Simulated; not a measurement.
Am4+, 91 electrons, occupied as [Xe] 4f14 5d10 5f5.25 6s1.75 6p6 (fractional occupations, a model configuration). Calculated with a radial shooting solver on a logarithmic mesh with Libxc functionals: scalar-relativistic Kohn-Sham, MS2 meta-GGA, spin-unpolarised, spherical densities, finite nucleus; meta-GGA in the generalised Kohn-Sham scheme; Fermi nuclear charge, rms radius 5.9048 fm.

Local quantities along the radius. ELF = 1/(1 + alpha^2) is the electron localisation function; alpha = (tau - tau_W)/tau_unif compares the Pauli kinetic energy density with that of the uniform gas; -r V(r) is the screened charge that the Kohn-Sham potential presents (atomic units); s = |grad rho|/(2 (3 pi^2)^(1/3) rho^(4/3)) is the reduced gradient; 4 pi r^2 rho is in e/bohr. tau is taken from the large components.

r (bohr),ELF,alpha,-r V(r),s,4 pi r^2 rho
0.00115,1.000,0.02210,94.26,0.8816,31.08
0.001338,0.999,0.02414,94.13,0.8277,37.35
0.001558,0.999,0.02666,93.97,0.7823,44.59
0.001828,0.999,0.03002,93.79,0.7428,53.33
0.002129,0.999,0.03410,93.58,0.7129,62.66
0.002478,0.998,0.03937,93.35,0.6900,72.92
0.002885,0.998,0.04633,93.08,0.6737,83.90
0.003385,0.997,0.05625,92.75,0.6637,95.90
0.003941,0.995,0.06932,92.38,0.6608,107.2
0.004588,0.992,0.08774,91.97,0.6643,117.8
0.005384,0.987,0.1161,91.48,0.6747,127.4
0.006268,0.976,0.1565,90.95,0.6905,134.2
0.007297,0.955,0.2181,90.35,0.7109,138.1
0.008563,0.907,0.3195,89.61,0.7338,138.5
0.009968,0.819,0.4694,88.69,0.7500,135.5
0.0116,0.677,0.6906,87.45,0.7486,130.4
0.01362,0.501,0.9974,86.56,0.7105,124.6
0.01585,0.378,1.282,85.39,0.6238,121.4
0.01846,0.335,1.409,84.05,0.4974,123.0
0.02166,0.379,1.280,82.49,0.3680,132.1
0.02521,0.493,1.014,80.84,0.2951,147.2
0.02935,0.627,0.7708,79.14,0.2832,165.6
0.03445,0.723,0.6191,77.08,0.3195,182.1
0.0401,0.745,0.5850,74.82,0.3790,188.7
0.04669,0.691,0.6692,72.23,0.4417,183.1
0.05479,0.544,0.9159,69.40,0.4758,167.5
0.06378,0.393,1.242,66.58,0.4295,153.1
0.07425,0.353,1.354,63.50,0.3064,149.7
0.08644,0.454,1.097,60.23,0.2102,160.5
0.1014,0.622,0.7796,56.75,0.2177,177.5
0.1181,0.703,0.6494,53.22,0.2992,181.9
0.1375,0.655,0.7252,49.26,0.4026,165.2
0.1613,0.455,1.095,45.26,0.4534,134.5
0.1878,0.312,1.486,41.32,0.3384,115.0
0.2186,0.395,1.239,37.42,0.1748,117.2
0.2566,0.616,0.7898,33.48,0.1745,130.8
0.2987,0.715,0.6309,29.88,0.2857,130.9
0.3477,0.670,0.7019,26.13,0.4308,108.6
0.4081,0.469,1.065,22.74,0.5470,75.18
0.4751,0.308,1.500,19.77,0.4838,53.05
0.553,0.386,1.262,17.10,0.3156,45.18
0.649,0.597,0.8214,14.68,0.3049,42.86
0.7555,0.638,0.7533,12.44,0.4087,37.57
0.8796,0.528,0.9449,10.47,0.5118,28.98
1.032,0.403,1.217,8.847,0.5436,20.79
1.202,0.401,1.222,7.581,0.5191,15.71
1.399,0.499,1.003,6.627,0.5502,12.19
1.642,0.586,0.8410,5.942,0.7075,8.692
1.911,0.565,0.8772,5.331,0.9963,5.391
2.225,0.428,1.157,5.022,1.486,2.730
2.59,0.215,1.913,4.663,2.344,1.095
3.039,0.055,4.134,4.507,4.081,0.3166
3.538,0.008,10.98,4.372,7.573,0.07213
4.119,0.001,38.04,4.227,15.56,0.01178
4.834,0.000,191.7,4.113,37.47,0.001172

On this mesh the ELF has minima near r = 0.018, 0.074, 0.19, 0.48, 1.2 bohr, which separate the shells, and maxima near 0.040 (0.75), 0.12 (0.70), 0.30 (0.72), 0.76 (0.64), 1.6 (0.59).

Timing: the calculation behind this took 0.3 s (wall time) on one thread of Intel Xeon Platinum 8259CL. The host was shared with other jobs.
